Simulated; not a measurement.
Species: the einsteinium ion Es96+. Configuration: [He] 2s1.

All-electron calculation, scalar-relativistic Kohn-Sham, exchange-only LDA, spin-polarised, spherical densities, point nucleus; open shells are filled with parallel spins first (spin-orbit coupling, left out, can overturn this in heavy ions). Program: a radial shooting solver on a logarithmic mesh with Libxc functionals.

Energy parts (hartree):
| part | energy |
|---|---|
| total | -12954.8582 |
| kinetic | 18521.7959 |
| electron-nucleus | -31616.9216 |
| Hartree | 221.7434 |
| exchange | -81.4758 |

Orbitals (lengths in bohr, moments of r in powers of bohr; r(90%) holds 90 % of the orbital's charge):
| orbital | occ. | eigenvalue (hartree) | <r> | r(90%) | <r^4> | <1/r> |
|---|---|---|---|---|---|---|
| 1s up | 1 | -5656.466 | 0.01212 | 0.0226 | 1.277e-07 | 142.3 |
| 1s down | 1 | -5654.680 | 0.01212 | 0.0226 | 1.275e-07 | 142.3 |
| 2s up | 1 | -1449.127 | 0.04929 | 0.0770 | 0.00001457 | 34.85 |
| 2s down | 0 | -1442.758 | 0.04931 | 0.0771 | 0.00001463 | 34.84 |

The highest occupied level is 2s up at -39433 eV. Spin moment in Bohr magnetons: 1. Summed over all electrons, <r^2> = 0.003311 bohr^2, which gives a Langevin (diamagnetic) susceptibility term of -0.00262 x 10^-6 cm^3/mol. For comparison, the ionisation energy in NIST's Atomic Spectra Database is 39451 eV (theoretical). In exact Kohn-Sham theory the highest level is minus the ionisation energy, but local and semilocal functionals leave it too shallow, through self-interaction and a potential that decays too fast; potentials with the right tail come closer. The density falls to 0.001 e/bohr^3 at r = 0.20 bohr.

The run behind this needed 0.04 s of wall time on one thread (processor not recorded).
